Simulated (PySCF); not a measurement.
PySCF input file for Ga2(mu-F)2(H)4 (F₂Ga₂H₄), SMILES [F][GaH2].[F][GaH2] (of the two monomers; the molecule is their bridged dimer), neutral, multiplicity 1, PBE0/pcSseg-1. The structure is a stationary point at B3LYP-D3(BJ)/def2-SVP. The isomer is the one that the SMILES or the coordinates give; other isomers of the formula were not compared.

```python
import numpy as np
from pyscf import gto, scf, dft
from pyscf.prop.nmr import rks as nmr

mol = gto.M(
    atom='''
    Ga    0.00000000    0.00000000    1.50965915
    Ga   -0.00000000    0.00000000   -1.50965915
    F     0.00000000   -1.24133595    0.00000000
    H     1.43858730    0.00000000    2.10322823
    H    -1.43858731    0.00000000    2.10322823
    F     0.00000000    1.24133595    0.00000000
    H     1.43858731    0.00000000   -2.10322823
    H    -1.43858730    0.00000000   -2.10322823
    ''',
    basis='pcSseg-1',
    charge=0,
    spin=0,
    max_memory=1600,
    verbose=3,
)
mf = dft.RKS(mol, xc='pbe0')
mf.grids.level = 3
mf.conv_tol = 1e-10
mf.max_cycle = 100
mf.kernel()
n = nmr.NMR(mf)
n.verbose = 2
n.max_cycle_cphf = 60
sigma = n.kernel()
print('atom   isotropic/ppm   span/ppm')
for i, s in enumerate(sigma):
    w = np.linalg.eigvalsh((s + s.T) / 2)
    print(f'{mol.atom_symbol(i):2s}{i + 1:3d} {w.mean():14.3f} {w[2] - w[0]:11.3f}')
```

It prints:

```
converged SCF energy = -4050.78911338754
atom   isotropic/ppm   span/ppm
Ga  1       1488.876     653.499
Ga  2       1488.876     653.499
F   3        358.152     230.975
H   4         26.138      17.250
H   5         26.138      17.250
F   6        358.152     230.975
H   7         26.138      17.250
H   8         26.138      17.250
```

The calculation finished and met its thresholds.
